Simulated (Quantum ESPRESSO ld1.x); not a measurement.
Species: the francium ion Fr40+. Configuration: [Kr] 4d10 4f1. Method: non-relativistic Kohn-Sham, LDA (Slater exchange, VWN5 correlation), spin-unpolarised, spherical densities, point nucleus; relativity is left out, which matters for an element this heavy; computed with ld1.x of Quantum ESPRESSO 7.5.

X-ray form factor f0, the Fourier transform of the density (f0(0) = 47):

| sin(theta)/lambda (1/angstrom) | f0 (electrons) |
|---|---|
| 0.05 | 46.939 |
| 0.1 | 46.757 |
| 0.15 | 46.457 |
| 0.2 | 46.041 |
| 0.25 | 45.514 |
| 0.3 | 44.884 |
| 0.4 | 43.338 |
| 0.5 | 41.473 |
| 0.6 | 39.364 |
| 0.8 | 34.744 |
| 1 | 30.094 |
| 1.25 | 24.933 |
| 1.5 | 20.896 |
| 2 | 15.929 |

Cost: the run behind this took 1.1 s (wall time) on one thread (processor not recorded).
